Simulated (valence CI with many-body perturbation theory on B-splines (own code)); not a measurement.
## Sensitivity of CI+MBPT for Hs V

Computed by relativistic CI+MBPT: four valence electrons over a frozen Dirac-Fock core [Rn] 5f14, a basis of 6 s, 6 p, 5 d, 5 f, 1 g functions for each j, with the one-electron correlation potential Σ1 (screened to all orders), the two-electron term Σ2, the three-electron term Σ3, Breit, model QED; selected single and double excitations, second order for the rest, scaled by the run's own slope (own B-spline code, finite nucleus).

No measured spectrum was set against this ion. As an estimate, terms of the open shell hold to 2 to 4 % of their energy, and close levels can change places; different configurations can be misplaced against each other by 1,000 to 8,000 cm⁻¹. Only levels of the ground parity were solved; by the run's estimate the other parity begins above the list, which can be wrong where configurations are misplaced.

The reference run has the lowest level (6d3/2^4) J=0 and an ionisation energy of 51.5864 eV. Its largest variational space holds 10000 state functions.

Levels are named by their leading jj configuration (3d3/2^4 stands for four electrons in 3d with j = 3/2), which in mixed levels can hold well under half, so a name can repeat and another be missing. Letters in brackets count levels of one name in rising energy.

Changed runs:
A. size limit of the variational space 10000 → 1500; cutoff of virtual states (hartree) 23328 → 120
B. shift of the energy in Σ1 (hartree) 0 → -1.067
C. screening of Σ1 on → off
D. scale of Σ2 1 → 3 (bad on purpose)

Excitation energies of the reference run in cm⁻¹, and shifts in cm⁻¹:

```tsv
Level	Reference	A	B	C	D
(6d3/2^3 6d5/2) J=1	12636	-13	-72	+1220	+590
(6d3/2^3 6d5/2) J=2	19932	-17	-113	+1505	+1073
(6d3/2^3 6d5/2) J=4	22934	-15	-104	+1356	+1668
(6d3/2^3 6d5/2) J=3	23658	-21	-115	+1603	+1428
(6d3/2^3 7s) J=1	26580	-126	-806	-929	+9812
(6d3/2^3 7s) J=2	29584	-114	-750	-594	
(6d3/2^2 6d5/2^2) J=0	31566	-58	-227	+2331	+3597
(6d3/2^2 6d5/2^2) J=2 [a]	33848	-59	-329	+1790	
(6d3/2^2 6d5/2^2) J=4 [a]	35309	-33	-171	+2541	+2347
(6d3/2^2 6d5/2^2) J=3 [a]	36245	-36	-228	+2263	+2612
(6d3/2^2 6d5/2^2) J=1	37042	-73	-408	+1921	+5988
(6d3/2^2 6d5/2^2) J=5	40566	-38	-197	+2532	+2727
Ionisation energy (eV)	51.5864	-0.0357	-0.3398	+0.3513	+1.9618
```

A blank means that the level has no clear partner in that run.

Cost: 5 timed runs behind this needed 64 to 98 s of wall time each (median 97 s), on one thread of Intel Xeon Platinum 8375C (Ice Lake). The hosts were shared with other jobs, which can slow a run.
